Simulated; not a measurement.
Sg IV, 103 electrons, occupied as [Rn] 5f14 6d3 (the NIST ground configuration). All-electron calculation, scalar-relativistic Kohn-Sham, PBEsol, spin-unpolarised, spherical densities, finite nucleus; Fermi nuclear charge, rms radius 5.97 fm (estimated from 0.836 A^(1/3) + 0.57 fm). Program: a radial shooting solver on a logarithmic mesh with Libxc functionals.

X-ray form factor f0, the Fourier transform of the density (f0(0) = 103):

sin(theta)/lambda (1/angstrom)  f0 (electrons)
0.05                                   102.067
0.1                                     99.447
0.15                                    95.586
0.2                                     91.005
0.25                                    86.147
0.3                                     81.319
0.4                                     72.389
0.5                                     64.786
0.6                                     58.462
0.8                                     48.763
1                                       41.771
1.25                                    35.364
1.5                                     30.383
2                                       22.537

The run behind this took 0.18 s (wall time) on one thread (processor not recorded).
